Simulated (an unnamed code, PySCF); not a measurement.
C2H9BFN (SMILES BF.CNC), singlet, at a GFN2-xTB geometry. Base run: CASSCF(4,3)/6-31G in PySCF.

The PySCF input:
```python
from pyscf import gto, scf, mcscf
import numpy

mol = gto.M(
    atom='''
B    -0.525087   -0.637867   -0.918824
H     0.417026   -1.215655   -1.361021
H    -1.480379   -1.299480   -0.649590
F    -0.874153    0.465775   -1.690887
C     1.131673    0.923020    0.296764
N    -0.040172    0.077783    0.505287
C     0.159450   -0.875488    1.587793
H     1.370396    1.504148    1.190899
H     1.979963    0.291536    0.038874
H     0.936126    1.594214   -0.536299
H    -0.832839    0.679447    0.720891
H     0.429760   -0.372048    2.519525
H     0.956956   -1.561529    1.306949
H    -0.749734   -1.452947    1.737523
''',
    basis='6-31g',
    charge=0,
    spin=0,
    verbose=4,
)

mf = scf.RHF(mol)
mf.kernel()
mc = mcscf.CASSCF(mf, 3, 4)
mc.fix_spin_(ss=0.0)
mc.kernel()
occ = numpy.linalg.eigvalsh(mc.fcisolver.make_rdm1(mc.ci, mc.ncas, mc.nelecas))[::-1]
ss = mc.fcisolver.spin_square(mc.ci, mc.ncas, mc.nelecas)[0]
print('natural occupations', occ.round(4), ' <S^2>', round(ss, 4))
```

Programs used: unnamed code, PySCF; a row that names a program was run with it.

Variants of this job, named by their change:

```
change                                            ΔE vs base (kcal/mol)            natural occupations  <S^2> of the state        outcome
------------------------------------------------  ---------------------  -----------------------------  ------------------  -------------
base                                                              0.000                 2.00 1.99 0.01                0.00      converged
active space = 6 electrons, 6 orbitals                           -29.74  1.98 1.98 1.98 0.02 0.02 0.02                0.00      converged
conv_tol = 1e-5                                                    8.61                 2.00 2.00 0.00                0.00      converged
active space = 10 electrons, 8 orbitals                               -                              -                   -  not converged
state_average = 2 states                                              ?                              -                   -      converged
fix_spin_ = off                                                       ?                              ?                0.00      converged
start = MP2 natural orbitals                                      0.000                 2.00 1.99 0.01                0.00      converged
code = unnamed                                                     -2.65                              -                   -      converged
orbitals = fixed (CASCI); correction = SC-NEVPT2                 -293.9                 2.00 2.00 0.00                0.00      converged
orbitals = fixed (CASCI)                                           8.61                 2.00 2.00 0.00                0.00      converged
correction = SC-NEVPT2                                                ?                 2.00 1.99 0.01                0.00      converged
```

Some entries are withheld; supply them.


- state_average = 2 states, ΔE vs base (kcal/mol): 12.92
- fix_spin_ = off, ΔE vs base (kcal/mol): -1.64
- fix_spin_ = off, natural occupations: 2.00 1.98 0.02
- correction = SC-NEVPT2, ΔE vs base (kcal/mol): -294.6

Active orbitals are taken around the Fermi level unless the row says otherwise; CASSCF can end in different local minima, and two programs can end on different orbitals. State-averaged rows give the lowest state.
